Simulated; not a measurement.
Cost and result up the ladder for TaS(OiPr)3 (C9H21O3STa) (35 atoms). The state is a singlet with charge 0. Geometry: PBE-D4/def2-SVP.

```xyz
35

Ta    0.217    0.119   -0.187
S    -0.448    1.768    1.114
O     2.114    0.147   -0.342
C     3.324    0.634    0.248
C     3.386    0.220    1.718
C     3.425    2.145    0.049
H     4.151    0.134   -0.308
H     2.558    0.698    2.283
H     4.347    0.530    2.176
H     3.293   -0.881    1.819
H     3.375    2.401   -1.028
H     2.589    2.656    0.571
H     4.382    2.531    0.455
O    -0.576    0.332   -1.903
C    -1.641    0.947   -2.633
C    -2.983    0.559   -2.014
C    -1.515    0.546   -4.099
H    -1.508    2.050   -2.540
H    -3.134   -0.539   -2.073
H    -3.820    1.056   -2.546
H    -3.019    0.866   -0.949
H    -0.520    0.828   -4.496
H    -1.637   -0.550   -4.212
H    -2.291    1.050   -4.710
O    -0.343   -1.520    0.598
C    -1.032   -2.129    1.694
C    -2.489   -1.672    1.705
C    -0.299   -1.820    2.998
H    -0.993   -3.226    1.502
H    -2.544   -0.577    1.877
H    -3.055   -2.183    2.510
H    -2.978   -1.901    0.737
H     0.756   -2.157    2.942
H    -0.310   -0.728    3.192
H    -0.783   -2.334    3.852
```

The program on 2 threads of AMD EPYC 7R13 on a shared host and a share (18 GiB) of an NVIDIA H100 80GB HBM3. Times are rough, and most runs start from the orbitals of an earlier one. PBE0-D4/def2-TZVP serves as the yardstick here, not as an exact answer. Differences are given only for rows in sets of like size (and for xTB, whose basis is part of the method), since another set adds its own error. Binding counts from free atoms at the same level (Ta quartet, S triplet, O triplet, C triplet, H doublet; other spins of the atoms weren't run), without zero-point energy or a counterpoise term.

In the def2 sets Ta takes a core potential; there is no spin–orbit coupling. Correlated methods freeze 17 core orbitals; core or outer-core shells of Ta are correlated, in sets that lack core-valence functions. The rows differ in basis, and correlated rows in double-zeta sets carry the largest basis error. Single mean-field runs in def2-TZVP are fitted with def2-universal-jkfit.

Correlated methods converge slowly with the basis, most of all in double-zeta sets.

```json
{"level": "PBE-D4/def2-SVP", "functions": "323", "wall time": "2.8 s"}
{"level": "PBE-D4/def2-TZVP", "functions": "575", "wall time": "3.2 s"}
{"level": "BHLYP-D4/def2-TZVP", "functions": "575", "wall time": "3.5 s"}
{"level": "PBE0-D4/def2-SVP", "functions": "323", "wall time": "3.9 s"}
{"level": "PBE0-D4/def2-TZVP", "functions": "575", "wall time": "4 s"}
{"level": "MP2/def2-TZVP", "functions": "575", "wall time": "4.9 s"}
{"level": "r2SCAN-D4/def2-TZVP (with forces)", "functions": "575", "wall time": "6.5 s"}
{"level": "B97M-V/def2-TZVP (with forces)", "functions": "575", "wall time": "10 s"}
{"level": "CCSD(T)/def2-SVP", "functions": "323", "wall time": "32 s"}
```

Q: Estimate what each level gives for the binding energy per atom (eV).

A: 
```json
{"level": "PBE-D4/def2-SVP", "binding energy per atom (eV)": "4.45", "difference from PBE0-D4/def2-TZVP (eV)": "–", "remarks": "–"}
{"level": "PBE-D4/def2-TZVP", "binding energy per atom (eV)": "4.40", "difference from PBE0-D4/def2-TZVP (eV)": "0.08", "remarks": "–"}
{"level": "BHLYP-D4/def2-TZVP", "binding energy per atom (eV)": "4.16", "difference from PBE0-D4/def2-TZVP (eV)": "-0.15", "remarks": "–"}
{"level": "PBE0-D4/def2-SVP", "binding energy per atom (eV)": "4.36", "difference from PBE0-D4/def2-TZVP (eV)": "–", "remarks": "–"}
{"level": "PBE0-D4/def2-TZVP", "binding energy per atom (eV)": "4.32", "difference from PBE0-D4/def2-TZVP (eV)": "0.00", "remarks": "–"}
{"level": "MP2/def2-TZVP", "binding energy per atom (eV)": "4.25", "difference from PBE0-D4/def2-TZVP (eV)": "-0.07", "remarks": "–"}
{"level": "r2SCAN-D4/def2-TZVP (with forces)", "binding energy per atom (eV)": "4.32", "difference from PBE0-D4/def2-TZVP (eV)": "0.00", "remarks": "–"}
{"level": "B97M-V/def2-TZVP (with forces)", "binding energy per atom (eV)": "4.31", "difference from PBE0-D4/def2-TZVP (eV)": "-0.01", "remarks": "–"}
{"level": "CCSD(T)/def2-SVP", "binding energy per atom (eV)": "4.15", "difference from PBE0-D4/def2-TZVP (eV)": "–", "remarks": "test for broken spin undecided"}
```
